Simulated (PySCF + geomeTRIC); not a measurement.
Species: C2H8OSi, SMILES `C[C@@H](O)[SiH3]` (Si–C–O–H torsion 178°) (charge 0, multiplicity 1).

**Question.** Give a relaxed geometry from PySCF + geomeTRIC with r2SCAN-D4/def2-TZVP.

**Answer.** This is not unique; one that fits is the end point of this relaxation, one of several conformers (outside a Z-matrix the atoms follow the SMILES, hydrogens last).
Z-matrix (Å, degrees):
```
C
H 1 1.1030
O 1 1.4358 2 109.89
H 3 0.9659 1 107.81 2 65.56
C 1 1.5226 2 108.77 3 122.55
H 5 1.0929 1 110.88 2 179.23
H 5 1.0936 6 108.50 1 122.39
H 5 1.0965 6 107.98 7 116.15
Si 1 1.8965 2 107.83 3 -114.70
H 9 1.4836 1 110.56 2 59.83
H 9 1.4852 10 109.83 1 -121.07
H 9 1.4879 10 109.11 11 -119.44
```
